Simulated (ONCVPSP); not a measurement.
## Cutoff test, Fr (Z = 87), ONCV

```json
{
 "Element": "francium (Fr)",
 "Generator": "ONCVPSP 4.0.1",
 "Type": "optimised norm-conserving Vanderbilt (ONCV)",
 "Functional": "LDA (Perdew-Zunger)",
 "Relativity": "scalar-relativistic",
 "Frozen core": "[Xe] 4f14 5d10",
 "Valence charge": "9",
 "Reference configuration": "6s2 6p6 (charge +1)",
 "Partial waves": "6s: rc 3.05 bohr, ncon 3, nbas 7, qcut 4.2 1/bohr, 3 projectors, debl 0.5 Ha; 6p: rc 2.85 bohr, ncon 4, nbas 7, qcut 4.9 1/bohr, 2 projectors, debl 1 Ha; d scattering state at 0.35 Ha: rc 3.25 bohr, ncon 4, nbas 8, qcut 3.4 1/bohr, 2 projectors, debl 3.5 Ha",
 "Local potential": "polynomial inside 2.45 bohr (lpopt 5, dvloc0 3 Ha)",
 "Core correction": "none"
}
```

In the s channel the program set the typed energies aside and used -1.251, 0.050, 0.550 Ha. In the d channel the program set the typed energies aside and used 0.050, 3.550 Ha.

For each optimised wave give the share of its norm inside rc, the residual kinetic energy above qcut (Ha) and the cutoffs (Ha) for errors of 10, 1, 0.1 and 0.01 mHa per electron.

| wave | norm inside rc | residual KE | 10 mHa | 1 mHa | 0.1 mHa | 0.01 mHa |
| --- | --- | --- | --- | --- | --- | --- |
| 6s | 0.973 | 3.2e-07 | 1.9 | 4.9 | 6.4 | 7.3 |
| s projector 2 | 0.090 | 6.1e-07 | 1.6 | 4.7 | 6.4 | 7.5 |
| s projector 3 | 0.235 | 5.7e-06 | 4.0 | 6.2 | 7.5 | 9.1 |
| 6p | 0.810 | 3.0e-07 | 2.7 | 6.8 | 8.8 | 10.3 |
| p projector 2 | 0.088 | 1.4e-06 | 2.6 | 6.9 | 9.1 | 10.8 |
| d projector 1 | 0.159 | 1.5e-06 | 1.8 | 2.6 | 3.4 | 4.1 |
| d projector 2 | 0.152 | 7.8e-03 | 6.0 | 11.8 | 28.0 | 31.7 |

The occupied waves need 6.8 Ha and 8.8 Ha for 1 and 0.1 mHa.

Time and hardware: the ONCVPSP run behind this took 15 s on one thread (processor not recorded).
